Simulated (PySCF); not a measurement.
# Two-component Hartree-Fock for Cf(71+) (californium, charge +71)

Start: [Ar] 3d9; 3d3/2 filled at m_j = -3/2, -1/2, +1/2, +3/2; 3d5/2 filled at m_j = -3/2, -1/2, +1/2, +3/2, +5/2. Calculated with PySCF 2.14 in an even-tempered Gaussian basis (15 s from 26 bohr⁻², ratio 2.8; 13 p from 34 bohr⁻², ratio 2.8; 8 d from 34 bohr⁻², ratio 2.8; 3 f from 120 bohr⁻², ratio 3): generalised Hartree-Fock with the X2C-1e Hamiltonian and a Gaussian nucleus; one run each with spin-orbit coupling (SO) switched off, then screened by Boettger's factors.

```tsv
spinor shell	electrons	ε, spin-free (eV)	ε, screened SO (eV)	weight of nominal j (screened SO)	rms radius, screened SO (bohr)
1s1/2	2	-140916.3	-140801.6	1.000	0.0138
2s1/2	2	-31149.8	-31113.9	1.000	0.0559
2p1/2	2	-26283.7	-30248.1	1.000	0.0465
2p3/2	4	-26283.7	-24947.2	1.000	0.0568
3s1/2	2	-11435.4	-11425.1	1.000	0.140
3p1/2	2	-10060.2	-11051.8	1.000	0.133
3p3/2	4	-10060.2	-9714.3	1.000	0.152
3d3/2	4	-9026.4	-9183.8	0.999	0.130
3d5/2	5	-9026.4	-8918.3	1.000	0.134
```

| quantity | spin-free | screened SO |
| --- | --- | --- |
| E (hartree) | -27940.11033 | -28070.36085 |
| M_J | 5/2 | 5/2 |
| ⟨J²⟩ | 8.750 | 8.750 |
| ⟨L²⟩ | 6.000 | 6.230 |
| ⟨S²⟩ | 0.750 | 0.980 |

Each row is a mean over spinors that exchange with the open shell spreads, by up to 37.305 eV (3p3/2).

Breit and QED terms are absent; they matter most for the inner s and p1/2 levels.

Densities and radii are taken from the X2C orbitals without a picture-change correction, which distorts them close to the nucleus.

Without spin-orbit coupling the j labels of p, d and f shells carry no meaning; the spin-free column gives the mean over the occupied spinors of each nl shell.
